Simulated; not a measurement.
The astatine anion At-, [Rn], held by a Watson sphere: a shell of charge +1.18 at radius R that stands for the Madelung well of a crystal (potential energy -1.18/R inside, -1.18/r outside, in hartree with lengths in bohr). Method: scalar-relativistic Kohn-Sham, LDA (Slater exchange, VWN5 correlation), spin-unpolarised, spherical densities, finite nucleus; Fermi nuclear charge, rms radius of each element as measured or else 0.836 A^(1/3) + 0.57 fm; computed with a radial shooting solver on a logarithmic mesh with Libxc functionals. Response by self-consistent Sternheimer equations with the Hartree and adiabatic LDA kernel, the relativistic mass of each level held fixed and spin-orbit coupling left out. The sphere does not respond.

R (bohr) = 2.68: e(5d) (eV) -40.648; e(6s) (eV) -21.251; e(6p) (eV) -8.748; <r> 6p (bohr) 2.610; sum of <r^2> (bohr^2) 83.48; X-ray form factor at sin(theta)/lambda = 0.3 1/angstrom 63.624; alpha (bohr^3) 40.73
R (bohr) = 3.49: e(5d) (eV) -39.697; e(6s) (eV) -20.066; e(6p) (eV) -7.829; <r> 6p (bohr) 2.711; sum of <r^2> (bohr^2) 87.61; X-ray form factor at sin(theta)/lambda = 0.3 1/angstrom 63.668; alpha (bohr^3) 50.89
R (bohr) = 3.57: e(5d) (eV) -39.614; e(6s) (eV) -19.963; e(6p) (eV) -7.736; <r> 6p (bohr) 2.719; sum of <r^2> (bohr^2) 87.96; X-ray form factor at sin(theta)/lambda = 0.3 1/angstrom 63.671; alpha (bohr^3) 51.95
R (bohr) = 4.02: e(5d) (eV) -39.161; e(6s) (eV) -19.423; e(6p) (eV) -7.220; <r> 6p (bohr) 2.759; sum of <r^2> (bohr^2) 89.72; X-ray form factor at sin(theta)/lambda = 0.3 1/angstrom 63.683; alpha (bohr^3) 57.92
R (bohr) = 4.67: e(5d) (eV) -38.546; e(6s) (eV) -18.734; e(6p) (eV) -6.531; <r> 6p (bohr) 2.800; sum of <r^2> (bohr^2) 91.65; X-ray form factor at sin(theta)/lambda = 0.3 1/angstrom 63.692; alpha (bohr^3) 66.12
R (bohr) = 4.79: e(5d) (eV) -38.438; e(6s) (eV) -18.618; e(6p) (eV) -6.412; <r> 6p (bohr) 2.805; sum of <r^2> (bohr^2) 91.95; X-ray form factor at sin(theta)/lambda = 0.3 1/angstrom 63.692; alpha (bohr^3) 67.54
R (bohr) = 5.21: e(5d) (eV) -38.076; e(6s) (eV) -18.232; e(6p) (eV) -6.019; <r> 6p (bohr) 2.822; sum of <r^2> (bohr^2) 92.83; X-ray form factor at sin(theta)/lambda = 0.3 1/angstrom 63.694; alpha (bohr^3) 72.23

Cost: 7 timed runs behind this took 0.18 s of wall time each, on one thread (processor not recorded).
